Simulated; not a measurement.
H$_{3}$InS (SMILES [SH][InH2]), singlet, geometry from GFN2-xTB (such geometries of metal compounds can be far from the true shape) (core potentials on In).

Input for the program:
Input:
```yaml
crystal:
  periodic: [false, false, false]
  atoms:
    - {symbol: In, position_ang: [-0.32891671, -0.43796193, 0.17281294]}
    - {symbol: H, position_ang: [0.18651203, -1.73519457, 1.17728492]}
    - {symbol: H, position_ang: [-1.96678107, -0.44653670, -0.36328248]}
    - {symbol: S, position_ang: [1.11138471, 1.35801042, -0.50559376]}
    - {symbol: H, position_ang: [0.11503232, 1.91369905, -1.19233627]}
basis:
  gaussian:
    orbitals: def2-SV_P_.json
hamiltonian:
  xc: hf
```
The basis file holds def2-SV(P) in the JSON format of the Basis Set Exchange.

**Question.** What is the computed number of basis functions (HF/def2-SV(P))?

**Answer.** 50

**Question.** What is the computed total energy (HF/def2-SV(P))?

**Answer.** -588.354942 Ha
